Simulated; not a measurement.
Correlation energies from several functionals, in hartree. Species: Te4+ [Kr] 4d10 5s2; Cn [Rn] 5f14 6d10 7s2; Yb+ [Xe] 4f14 6s1. All-electron calculation, non-relativistic Kohn-Sham, PBE, spin-polarised, spherical densities, point nucleus. Program: a radial shooting solver on a logarithmic mesh with Libxc functionals. Every spin shell is full or empty, so the densities are truly spherical. Functionals are evaluated on that one density, not self-consistently.

| functional | Te4+ | Cn | Yb+ |
|---|---|---|---|
| PW92 | -4.7786 | -12.205 | -7.0709 |
| VWN5 | -4.7995 | -12.251 | -7.1007 |
| Wigner | -2.5933 | -6.0869 | -3.7066 |
| Chachiyo | -4.7189 | -12.085 | -6.9899 |
| PBEsol | -2.9927 | -8.2425 | -4.6075 |
| LYP | -2.5132 | -6.2578 | -3.7084 |
| P86 | -3.0005 | -8.2945 | -4.6211 |
| OP (B88) | -2.4460 | -6.1745 | -3.6266 |
| TPSS | -2.6481 | -7.4158 | -4.1023 |
| revTPSS | -2.6768 | -7.4677 | -4.1391 |
| r2SCAN | -2.6552 | -7.4756 | -4.1865 |
| B95 | -3.2656 | -9.2860 | -5.0918 |
| Tao-Mo | -2.5598 | -7.2921 | -4.0067 |

Time and hardware: 3 timed runs behind this needed 0.18 to 0.32 s of wall time each, on one thread (processor not recorded).
